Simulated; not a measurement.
Q: Ds, 110 electrons, occupied as [Rn] 5f14 6d9 7s1 (a chosen configuration; the ground configuration is not known). Calculated with a radial shooting solver on a logarithmic mesh with Libxc functionals: scalar-relativistic Kohn-Sham, AM05, spin-polarised, spherical densities, point nucleus; open shells are filled with parallel spins first (spin-orbit coupling, left out, can overturn this in heavy ions). Some entries of the table are withheld. Estimate them.

| orbital | occ. | eigenvalue (eV) | <r^2> (bohr^2) | r(max) (bohr) |
|---|---|---|---|---|
| 1s up | 1 | -184106.3 | 0.0001481 | 0.005470 |
| 1s down | 1 | -184106.3 | 0.0001481 | 0.005470 |
| 2s up | 1 | -37150.77 | 0.002162 | 0.03533 |
| 2s down | 1 | -37150.73 | 0.002162 | 0.03533 |
| 2p up | 3 | -28073.93 | 0.002234 | 0.03266 |
| 2p down | 3 | -28073.89 | 0.002234 | 0.03266 |
| 3s up | 1 | -9893.382 | 0.01407 | 0.1022 |
| 3s down | 1 | -9893.361 | 0.01407 | 0.1022 |
| 3p up | 3 | -7470.779 | 0.01681 | 0.1106 |
| 3p down | 3 | -7470.758 | 0.01681 | 0.1106 |
| 3d up | 5 | -5983.730 | 0.01432 | 0.09152 |
| 3d down | 5 | -5983.702 | 0.01432 | 0.09152 |
| 4s up | 1 | -2789.158 | 0.06304 | 0.2266 |
| 4s down | 1 | -2789.124 | 0.06304 | 0.2266 |
| 4p up | 3 | -2006.834 | 0.07966 | 0.2533 |
| 4p down | 3 | -2006.800 | 0.07966 | 0.2533 |
| 4d up | 5 | -1441.011 | 0.08590 | 0.2560 |
| 4d down | 5 | -1440.972 | 0.08589 | 0.2560 |
| 4f up | 7 | -907.1163 | 0.07808 | 0.2159 |
| 4f down | 7 | -907.0799 | 0.07808 | 0.2159 |
| 5s up | 1 | -705.2450 | 0.2449 | 0.4527 |
| 5s down | 1 | -705.1764 | 0.2449 | 0.4527 |
| 5p up | 3 | -446.4780 | 0.3295 | 0.5186 |
| 5p down | 3 | -446.4109 | 0.3295 | 0.5186 |
| 5d up | 5 | -242.4109 | 0.4269 | 0.5716 |
| 5d down | 5 | -242.3351 | 0.4268 | 0.5716 |
| 6s up | 1 | -119.6400 | 1.050 | 0.9070 |
| 6s down | 1 | -119.3985 | 1.048 | 0.9067 |
| 5f up | 7 | -55.5438 | 0.6627 | 0.6401 |
| 5f down | 7 | -55.4108 | 0.6608 | 0.6400 |
| 6p up | 3 | -52.8797 | 1.701 | 1.109 |
| 6p down | 3 | -52.4018 | 1.690 | 1.108 |
| 7s up | 1 | -8.5456 | 7.723 | 2.206 |
| 7s down | 0 | -7.5118 | 8.021 | 2.206 |
| 6d up | 5 | -6.0664 | 4.467 | (1) |
| 6d down | 4 | -5.1688 | 4.497 | (2) |

A: 
(1) 6d up r(max) (bohr): 1.499
(2) 6d down r(max) (bohr): 1.489

The calculation behind this took 0.59 s (wall time) on one thread (processor not recorded).
